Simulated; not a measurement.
Several settings on one geometry of `CCC(Cl)CC(Cl)CC(Cl)CC(Cl)CC(Cl)CC(Cl)CC(C)Cl` (that of the charge 0 singlet, PBE-D4/def2-SVP). The program on 2 threads of AMD EPYC 7R13 on a shared host and a share (18 GiB) of an NVIDIA H100 80GB HBM3; times are rough.

```xyz
50

C     6.1505   -1.0696    2.4938
C     5.5420    0.1003    1.7228
C     5.5729   -0.0726    0.2065
Cl    4.5751   -1.5578   -0.2619
C     5.2014    1.1430   -0.6513
C     3.8781    1.8963   -0.4737
Cl    3.8512    2.8356    1.0956
C     2.5781    1.0987   -0.5767
C     2.3765    0.4051   -1.9232
Cl    2.3946    1.6343   -3.2789
C     1.1363   -0.4948   -1.9807
C    -0.1477   -0.0325   -1.2891
Cl   -0.7011    1.5678   -1.9743
C    -1.2367   -1.1062   -1.3837
C    -2.4529   -0.9185   -0.4655
Cl   -3.1212   -2.5877   -0.0886
C    -3.5507   -0.0231   -1.0351
C    -4.5931    0.5308   -0.0615
Cl   -3.7348    1.4916    1.2497
C    -5.5478   -0.4677    0.5862
C    -6.6878    0.1634    1.3796
C    -7.5786   -0.8593    2.0678
Cl   -7.7153    1.1974    0.2649
H     7.2071   -1.2437    2.2000
H     5.5902   -2.0062    2.3014
H     6.1324   -0.8770    3.5846
H     4.5022    0.2947    2.0553
H     6.0968    1.0384    1.9444
H     6.5951   -0.3772   -0.0993
H     5.2613    0.8444   -1.7204
H     6.0180    1.8836   -0.5085
H     3.8527    2.6844   -1.2512
H     1.7363    1.7970   -0.3953
H     2.5490    0.3187    0.2131
H     3.2474   -0.2390   -2.1450
H     0.9237   -0.7500   -3.0392
H     1.4293   -1.4447   -1.4788
H     0.0534    0.1870   -0.2207
H    -0.7495   -2.0584   -1.0888
H    -1.5594   -1.2325   -2.4390
H    -2.1264   -0.5198    0.5172
H    -3.0399    0.8435   -1.5023
H    -4.0786   -0.5628   -1.8522
H    -5.1975    1.2909   -0.5965
H    -5.9730   -1.1093   -0.2167
H    -4.9860   -1.1463    1.2618
H    -6.2707    0.8833    2.1126
H    -8.0226   -1.5590    1.3306
H    -8.4012   -0.3639    2.6180
H    -6.9793   -1.4507    2.7921
```

Totals from different functionals, basis sets or treatments of relativity can't be compared as stabilities.

The 6-31G sets use Cartesian d functions. HSE06 is defined as in plane-wave codes, on full-range PBE exchange.

The spins typed aren't always the lowest for that charge.

Q: Give the basis size and estimate the energy, ⟨S²⟩ and time of these runs.

```csv
run,method,charge,state,further keys
1,RKS HSE06-D4/cc-pVDZ,0,singlet,fitting: {mean_field: def2-universal-jkfit}; scf: {omitted_lower_state_checks: [starts]}; forces asked
2,RKS ωB97M-V/def2-SVP,0,singlet,fitting: {mean_field: def2-universal-jkfit}; scf: {omitted_lower_state_checks: [starts]}
3,RKS r2SCANh/def2-TZVP,0,singlet,"fitting: {mean_field: def2-universal-jkfit}; final_grid: {core_spheres: 5, valence_spheres: 4, degree: 11}"
4,UKS ωB97/6-31G*,0,triplet,fitting: {mean_field: def2-universal-jkfit}; scf: {omitted_lower_state_checks: [starts]}
```

A: 
| run | functions | energy (Eh) | ⟨S²⟩ | wall time |
| --- | --- | --- | --- | --- |
| 1 | 485 | -3845.6336 | – | 11 s |
| 2 | 485 | -3845.4873 | – | 13 s |
| 3 | 917 | -3847.1029 | – | 9.5 s |
| 4 | 427 | -3846.9494 | 2.01 | 30 s |
